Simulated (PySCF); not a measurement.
Geometries of 3 isomers of C5H9NO, from PBE0-D3(BJ)/def2-SVP geometry optimisation, gas phase (PySCF 2.14.0). One conformer each, no zero-point energy, no frequencies.

Question: Which isomer lies lowest at this level?
A.
```xyz
16
angstrom
C     -1.053    1.168   -0.108
N     -0.487   -0.156   -0.110
C     -1.388   -1.280   -0.082
C      0.837   -0.322    0.061
C      1.791    0.641    0.216
C      3.177    0.226    0.354
O      3.578   -0.922    0.338
H     -1.019    1.630    0.895
H     -0.501    1.822   -0.802
H     -2.100    1.123   -0.436
H     -2.100   -1.234   -0.923
H     -0.816   -2.213   -0.169
H     -1.969   -1.321    0.857
H      1.190   -1.360    0.067
H      1.559    1.707    0.252
H      3.902    1.070    0.488
```
B.
```xyz
16
angstrom
C      2.862   -0.828   -0.075
C      1.546   -0.765   -0.288
C      0.689    0.029    0.646
O      1.193    0.695    1.536
N     -0.668   -0.013    0.452
C     -1.344   -0.812   -0.540
C     -1.503    0.845    1.257
H      3.289   -0.308    0.787
H      3.526   -1.381   -0.743
H      1.108   -1.267   -1.153
H     -1.506   -0.268   -1.489
H     -0.801   -1.740   -0.755
H     -2.331   -1.104   -0.151
H     -2.082    1.537    0.622
H     -2.214    0.254    1.860
H     -0.856    1.422    1.928
```
C.
```xyz
16
angstrom
C      2.551    0.639   -0.009
C      1.477   -0.414   -0.106
O      1.605   -1.439   -0.736
N      0.368   -0.149    0.688
C     -0.809    0.063    0.258
C     -1.185    0.160   -1.194
C     -1.920    0.250    1.247
H      2.138    1.636   -0.226
H      2.942    0.669    1.019
H      3.362    0.400   -0.707
H     -2.024   -0.521   -1.410
H     -1.541    1.178   -1.421
H     -0.352   -0.097   -1.859
H     -2.417    1.222    1.094
H     -2.690   -0.526    1.105
H     -1.532    0.194    2.271
```

Answer: C. That is `CC(=O)N=C(C)C`, 10.3 kcal/mol below the next.

| SMILES | atoms numbered as above | E (Eh) | relative (kcal/mol) | relative (kJ/mol) | dipole (D) |
| --- | --- | --- | --- | --- | --- |
| CC(=O)N=C(C)C | [CH3:1][C:2](=[O:3])[N:4]=[C:5]([CH3:6])[CH3:7] | -325.31840 | 0.0 | 0.0 | 3.51 |
| C=CC(=O)N(C)C | [CH2:1]=[CH:2][C:3](=[O:4])[N:5]([CH3:6])[CH3:7] | -325.30191 | 10.3 | 43.3 | 3.48 |
| CN(C)/C=C/C=O | [CH3:1][N:2]([CH3:3])/[CH:4]=[CH:5]/[CH:6]=[O:7] | -325.29161 | 16.8 | 70.3 | 5.56 |

As drawn, the lowest has a C=N bond and a C(=O)–N unit, which the highest lacks; the highest has a C=C bond outside aromatic rings, which the lowest lacks.

Cost: 3 timed runs behind this (PBE0-D3(BJ)/def2-SVP geometry optimisation; inputs of 16 atoms) took 39 to 83 s of wall time each, on one thread of Intel Xeon 6975P-C (where recorded). Some hosts were shared with other jobs.
